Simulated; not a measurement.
Born–Oppenheimer molecular dynamics of FGeH$_{5}$O$_{3}$ (10 atoms, charge 0, multiplicity 1). It starts at the highest image of a converged band. Of that band: Neighbouring images differ by up to 1.7 eV, so the band resolves the path poorly. A vibrational analysis at the climbing image gives one clearly imaginary mode, 1065i cm⁻¹: a first-order saddle point.

These are results of RKS B3LYP-D4/def2-SVP, not measurements.

```
ensemble                      : NVE (velocity Verlet)
time step                     : 0.5 fs
steps asked                   : 200
starting velocities drawn for : 300 K
seed                          : 5013
```

First frame:

```xyz
10
Properties=species:S:1:pos:R:3
Ge -0.033 -0.091 -0.067
F 1.429 1.271 -0.346
O 0.937 -0.802 1.223
O -1.658 -0.671 0.368
O 0.094 -0.542 -1.759
H 0.321 1.770 -0.072
H -0.602 1.619 0.143
H 1.837 -0.445 1.199
H -1.687 -0.969 1.288
H -0.638 -1.139 -1.977
```

(1) How far do the bonds stretch over the last three quarters of this one trajectory? (Pairs bonded in most of those frames.)

Results:

(1) 
```csv
bond,mean (Å),spread (Å),shortest,longest
Ge1–F2,1.754,0.110,1.60,1.92
Ge1–O3,1.777,0.025,1.73,1.81
Ge1–O4,1.787,0.061,1.67,1.87
Ge1–O5,1.764,0.019,1.73,1.79
O3–H8,0.970,0.007,0.96,0.98
O4–H9,0.972,0.025,0.93,1.01
O5–H10,0.970,0.007,0.96,0.98
H6–H7,0.762,0.006,0.75,0.77
```

Mean temperature of the second half: 1352 K. The conserved energy stayed within 0.17 meV per atom of its start (net change 0.023 meV per atom), so the integration is sound. The system heated up, since it started high on the potential surface and ran downhill. A run of 0.1 ps of so small a system gives no equilibrium averages. The orbitals stay closed-shell, which can raise the energy where a bond breaks towards radicals; this wasn't checked here.

Run time: 10 min on 2 threads of Arm Neoverse V1, on a shared host, peak memory 0.28 GiB.
